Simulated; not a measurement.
Reaction (ligand exchange at the Si–O bond): `C[SiH](O)O[SiH3]` + `[AlH2][O]CS` → `[AlH2][O]CS[SiH3]` + `C[SiH](O)O`

Program: an electronic-structure code. Geometries: PBE0-D4/def2-TZVP. ΔE: electronic, gas phase. CCSD(T)/CBS adds triple-zeta CCSD(T) − MP2 to the extrapolated MP2 energy (def2 sets, frozen cores). DFT in def2-TZVPP. B3LYP here is the variant with VWN-RPA as its local correlation; programs differ in this. One conformer a species, not always the lowest. Close contacts that the SMILES don't draw, and that count in the energies: S···Al 2.54 Å in `[AlH2][O]CS`; S···Al 2.50 Å in `[AlH2][O]CS[SiH3]`.

| level | ΔE (kJ/mol) | difference from CCSD(T)/CBS |
| --- | --- | --- |
| PBE-D4 | 31.7 | -15.3 |
| r2SCAN-D4 | 44.0 | -3.0 |
| ωB97X-V | 49.0 | 2.0 |
| B2PLYP | 54.5 | 7.5 |
| r2SCAN | 44.5 | -2.5 |
| B3LYP | 56.6 | 9.6 |
| MP2/def2-TZVPP | 47.5 | 0.5 |
| SCS-MP2/def2-TZVPP | 55.1 | 8.1 |
| CCSD/def2-TZVPP | 55.6 | 8.6 |
| CCSD(T)/def2-TZVPP | 50.6 | 3.6 |
| HF/def2-QZVPP | 77.8 | 30.8 |
| MP2/def2-QZVPP | 46.1 | -0.9 |
| SCS-MP2/def2-QZVPP | 53.7 | 6.7 |
| HF/CBS(def2) | 78.1 | 31.1 |
| MP2/CBS(def2) | 43.9 | -3.1 |
| CCSD/CBS(def2) | 52.0 | 5.0 |
| CCSD(T)/CBS | 47.0 | 0 |

Largest T1 diagnostic among the species: 0.013.

From PBE to PBE0 (25 % exact exchange), in def2-TZVPP and without D4, ΔE moves by +5.3 kJ/mol. The D4 term adds −5.5 kJ/mol with B3LYP and −2.6 kJ/mol with PBE0; it sums over pairs of atoms, weighted by their polarisabilities, and B3LYP, whose exchange is more repulsive, gets the larger term. In def2-TZVPP, CCSD(T) changes the Hartree–Fock value by −25.1 kJ/mol (the triples alone add −5.0 kJ/mol) and MP2 changes it by −28.3 kJ/mol.

CCSD(T)/CBS has its own doubt, a few kJ/mol and more with outer-core shells, so smaller differences from it don't rank the levels.

Wall times of runs on species here (9 to 13 atoms): PBE-D4/def2-TZVPP single point (4 runs), 1.9 to 3.8 s each on 2 to 4 threads, plus one NVIDIA H100 GPU for one of the runs; PBE0-D4/def2-TZVP vibrational analysis (2 runs), 1.9 to 3.9 min each on 2 threads. They ran on various AMD EPYC and Arm Neoverse processors (where recorded). Some hosts and some GPUs were shared, so the times are rough. The program was a development build.
